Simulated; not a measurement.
Reactions of C2H8N2O, SMILES `CNC(N)O`.

Isolated molecules relaxed with PBE0-D4/def2-TZVP; ΔE leaves out vibrations. CCSD(T)/CBS is the MP2 limit (def2-TZVPP, def2-QZVPP) plus CCSD(T) − MP2 in def2-TZVPP, frozen cores. This one scheme is used for every species. Functionals use def2-TZVPP. For Ga outer-core shells are correlated without core-valence functions, which leaves a few kJ/mol of doubt a bond. Scalar relativity is left out up to krypton. Each species was taken in one conformer, which may not be the lowest.

```json
{"reaction": "`CNC(N)O` + `N[SiH3]` → `NC(O)N[SiH3]` + CH₃NH₂", "CCSD(T)/CBS(def2) (kcal/mol)": "3.4"}
{"reaction": "`CNC(N)O` + `[OH][Ga]([F])[SH]` → `C[O][Ga]([F])[SH]` + `NC(N)O`", "CCSD(T)/CBS(def2) (kcal/mol)": "?"}
{"reaction": "`CNC(N)O` + SiH₄ → `CNC(N)[SiH3]` + H₂O", "CCSD(T)/CBS(def2) (kcal/mol)": "-3.3"}
{"reaction": "`CNC(N)O` + `BN[SiH2]C` → `BN(C)[SiH2]C` + `NC(N)O`", "CCSD(T)/CBS(def2) (kcal/mol)": "2.1"}
{"reaction": "`CNC(N)O` + H₂S → `CNC(O)S` + NH₃", "CCSD(T)/CBS(def2) (kcal/mol)": "2.3"}
```

Fill in the missing values. (An estimate is asked.)

Computed: `CNC(N)O` + `[OH][Ga]([F])[SH]` → `C[O][Ga]([F])[SH]` + `NC(N)O`: +8.9 kcal/mol.

Largest T1 diagnostic: 0.014, for `[OH][Ga]([F])[SH]`.

Wall-clock times of runs on species here: PBE0-D4/def2-TZVP vibrational analysis (12 runs), 0.8 s to 3.8 min each. They ran on 2 to 4 threads of various AMD EPYC and Arm Neoverse processors (where recorded), plus one NVIDIA H100 GPU for one of the runs. Some shared hosts and GPUs; development build.
